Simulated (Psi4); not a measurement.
Here is a job for Psi4.
```
memory 2 GB

molecule mol {
0 2
O    -1.033001   -0.394127   -0.001684
C    -0.027094    0.410480   -0.012843
O     1.156494    0.255967    0.007521
H    -0.825381   -1.357600    0.030367
}

set {
  basis def2-svp
  reference uhf
  scf_type pk
  puream true
  d_convergence 1e-8
}

energy('scf')
print_variables()
```

What does this run give for the nuclear repulsion energy, total energy, dipole moment?


```json
{
 "nuclear_repulsion_energy": "63.4092 Eh",
 "total_energy": "-187.980644 Ha",
 "dipole_moment": "2.61 D"
}
```

These values belong to the state on which the SCF converged, which isn't shown to be the lowest.
